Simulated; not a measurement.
Hs8+, configuration [Rn] 5f14. Method: Dirac Kohn-Sham, PBEsol, spin-unpolarised, spherical densities, finite nucleus; Fermi nuclear charge, rms radius 5.97 fm (estimated from 0.836 A^(1/3) + 0.57 fm); computed with a radial shooting solver on a logarithmic mesh with Libxc functionals.

Spin-orbit splittings of the eigenvalues, e(l+1/2) - e(l-1/2), with zeta = 2 splitting/(2l+1) and mean radii in bohr:

shell  occ.  splitting (eV)  zeta (eV)  <r> j=l-1/2  <r> j=l+1/2
2p        6            8827       5885      0.03387      0.04655
3p        6            2116       1411       0.1056       0.1282
3d       10           378.3      151.3       0.1095       0.1158
4p        6           593.9      395.9       0.2405       0.2823
4d       10           99.61      39.84       0.2742       0.2856
4f       14           28.84      8.241       0.2655       0.2708
5p        6           165.0      110.0       0.4978       0.5822
5d       10           23.84      9.538       0.6218       0.6482
5f       14           4.599      1.314       0.7805       0.7986
6p        6           33.60      22.40        1.083        1.278

The run behind this took 0.24 s on one thread (processor not recorded).
